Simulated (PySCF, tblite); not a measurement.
Isomers of C3H12N2Si3, one GFN2-xTB conformer each. Single-point energies are computed at PBE0/pcSseg-1 (PySCF, gas phase, no added dispersion term), electronic only.

```csv
SMILES,GFN2-xTB relative energy (kJ/mol)
C=C[Si@@H](N=C)N([SiH3])[SiH3],51.2
[H]/N=C\[C@H]1C[SiH2]N[SiH2][SiH2]1,77.3
C[SiH2]N([SiH3])[SiH2]CC#N,0.0
CN[Si@@H](C#N)[SiH2]C[SiH3],228.8
CN[Si]([SiH3])([SiH3])CC#N,212.4
```

Conformers: `[CH2:1]=[CH:2][Si@@H:3]([N:4]=[CH2:5])[N:6]([SiH3:7])[SiH3:8]` with C1–C2–Si3–N4 10°, C2–Si3–N4–C5 125°, C2–Si3–N6–Si7 -1°; `[H]/[N:1]=[CH:2]\[C@H:3]1[CH2:4][SiH2:5][NH:6][SiH2:7][SiH2:8]1` with N1–C2–C3–C4 145°, C2–C3–C4–Si5 -168°, C3–C4–Si5–N6 -58°, C4–Si5–N6–Si7 30°, Si5–N6–Si7–Si8 -18°; `[CH3:1][SiH2:2][N:3]([SiH3:4])[SiH2:5][CH2:6][C:7]#[N:8]` with C1–Si2–N3–Si4 -103°, Si2–N3–Si5–C6 43°, N3–Si5–C6–C7 -80°; `[CH3:1][NH:2][Si@@H:3]([C:4]#[N:5])[SiH2:6][CH2:7][SiH3:8]` with C1–N2–Si3–C4 -78°, N2–Si3–Si6–C7 52°, Si3–Si6–C7–Si8 63°; `[CH3:1][NH:2][Si:3]([SiH3:4])([SiH3:5])[CH2:6][C:7]#[N:8]` with C1–N2–Si3–Si4 46°, N2–Si3–C6–C7 -171°.

What does PBE0/pcSseg-1 give for the same structures?

| SMILES | PBE0/pcSseg-1 E (Eh) | PBE0/pcSseg-1 (kJ/mol) | GFN2-xTB (kJ/mol) | point group |
| --- | --- | --- | --- | --- |
| C[SiH2]N([SiH3])[SiH2]CC#N | -1098.87441 | 0.0 | 0.0 | C1 |
| [H]/N=C\[C@H]1C[SiH2]N[SiH2][SiH2]1 | -1098.85208 | 58.6 | 77.3 | C1 |
| C=C[Si@@H](N=C)N([SiH3])[SiH3] | -1098.84150 | 86.4 | 51.2 | C1 |
| CN[Si@@H](C#N)[SiH2]C[SiH3] | -1098.83247 | 110.1 | 228.8 | C1 |
| CN[Si]([SiH3])([SiH3])CC#N | -1098.81576 | 154.0 | 212.4 | C1 |

Both levels put the same isomer lowest; measured from each level's own lowest isomer, the values differ by up to 118.7 kJ/mol (CN[Si@@H](C#N)[SiH2]C[SiH3]: 228.8 against 110.1). As drawn, the highest has an N–H bond and an Si–Si bond, which the lowest lacks.

Which frontier levels, dipoles and rotational constants go with these structures?

```tsv
SMILES	HOMO (eV, PBE0/pcSseg-1)	LUMO (eV)	dipole (D)	A, B, C (MHz)
C[SiH2]N([SiH3])[SiH2]CC#N	-7.66	-0.13	3.20	1671, 861.3, 638.7
[H]/N=C\[C@H]1C[SiH2]N[SiH2][SiH2]1	-7.17	-0.78	2.83	1750, 866.8, 618.8
C=C[Si@@H](N=C)N([SiH3])[SiH3]	-6.90	-0.79	1.21	1454, 985.5, 676.5
CN[Si@@H](C#N)[SiH2]C[SiH3]	-7.36	-0.89	4.44	1687, 611.6, 543.4
CN[Si]([SiH3])([SiH3])CC#N	-6.99	-0.84	5.21	1080, 873.5, 752.1
```

What happens when harmonic zero-point energies from GFN2-xTB frequencies are added?

| SMILES | ZPE (kJ/mol) | electronic (kJ/mol) | with ZPE (kJ/mol) |
| --- | --- | --- | --- |
| C[SiH2]N([SiH3])[SiH2]CC#N | 355.5 | 0.0 | 0.0 |
| [H]/N=C\[C@H]1C[SiH2]N[SiH2][SiH2]1 | 369.5 | 58.6 | 72.7 |
| C=C[Si@@H](N=C)N([SiH3])[SiH3] | 351.7 | 86.4 | 82.6 |
| CN[Si@@H](C#N)[SiH2]C[SiH3] | 360.5 | 110.1 | 115.1 |
| CN[Si]([SiH3])([SiH3])CC#N | 359.1 | 154.0 | 157.6 |

The zero-point energies span 17.8 kJ/mol. The order is unchanged.

Wall time of the runs with 20 atoms in the input: PBE0/pcSseg-1 NMR shielding in PySCF (5 runs), 53 s to 3.1 min each. They ran on one thread of various Arm Neoverse and Intel Xeon processors. The times give a sense of scale. The hosts were shared with other jobs, which can slow a run.
